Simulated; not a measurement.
Species: I. Configuration: [Kr] 4d10 5s2 5p4 5d1 (not the ground configuration). Calculated with a radial shooting solver on a logarithmic mesh with Libxc functionals: scalar-relativistic Kohn-Sham, r2SCAN, spin-unpolarised, spherical densities, finite nucleus; meta-GGA in the generalised Kohn-Sham scheme; Fermi nuclear charge, rms radius 4.75 fm.

X-ray form factor f0, the Fourier transform of the density (f0(0) = 53):

sin(theta)/lambda (1/angstrom),f0 (electrons)
0.05,51.378
0.1,48.748
0.15,45.594
0.2,42.378
0.25,39.400
0.3,36.722
0.4,32.075
0.5,28.131
0.6,24.844
0.8,20.184
1,17.275
1.25,14.553
1.5,12.102
2,8.216

The calculation behind this took 0.11 s on one thread (processor not recorded).
